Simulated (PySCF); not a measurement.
# A survey of ²⁹Si NMR shifts

[PySCF 2.14.0 with density-fitted response routines: geometry from GFN2-xTB; PBE0/pcSseg-1 with gauge-including orbitals; gas phase; a single conformation; fast rotation and ring inversion assumed for equivalent nuclei; relativity neglected]

Shieldings were converted by a linear fit to measured shifts: ²⁹Si: δ = 279.94 − 0.822σ (rms 8.9 ppm, 72 shifts, 25.8 ppm with the 6 outliers that the fit left out vs TMS, solution or neat liquid). Occasional misses reach two or three times the rms, and more in compound classes unlike the fitted ones.

**Question.** Give the ²⁹Si shifts of `C#CCNC(=O)C[SiH3]`, `C[C@@H]1CCNN1[SiH3]`, `NCc1coc([SiH3])c1`, `CC[C@H]1CN[SiH2]N1`, `CCC[C@@H]1C[Si@H]1N`.

**Answer.** 
```
           compound                                        environment  δ (ppm)
  C#CCNC(=O)C[SiH3]                           silicon bonded to C, 3 H    -60.7
C[C@@H]1CCNN1[SiH3]                           silicon bonded to N, 3 H    -61.4
  NCc1coc([SiH3])c1                           silicon bonded to C, 3 H    -78.1
 CC[C@H]1CN[SiH2]N1   silicon bonded to 2 N, 2 H, in a 5-membered ring    -26.9
CCC[C@@H]1C[Si@H]1N  silicon bonded to 2 C, N, H, in a 3-membered ring    -78.7
```

**Question.** Match the shifts -11.7, -34.9, -57.0, -82.6 ppm to `CC[C@H](C#N)C(=O)[SiH3]`, `C[C@@H]1CCCN1[SiH3]`, `CN(C)[C@@H]1CC[SiH2]1`, `CN[Si@H]1C[C@H](C)C1`.

**Answer.** -11.7: CN[Si@H]1C[C@H](C)C1 (silicon bonded to 2 C, N, H, in a 4-membered ring); -34.9: CN(C)[C@@H]1CC[SiH2]1 (silicon bonded to 2 C, 2 H, in a 4-membered ring); -57.0: C[C@@H]1CCCN1[SiH3] (silicon bonded to N, 3 H); -82.6: CC[C@H](C#N)C(=O)[SiH3] (silicon bonded to C, 3 H).

Cost: 9 timed runs behind this (PBE0/pcSseg-1 NMR shielding; inputs of 17 to 20 atoms) took 29 s to 1.7 min of wall time each (median 62 s), on one thread of various AMD EPYC, Arm Neoverse and Intel Xeon processors (where recorded). Some hosts were shared with other jobs.
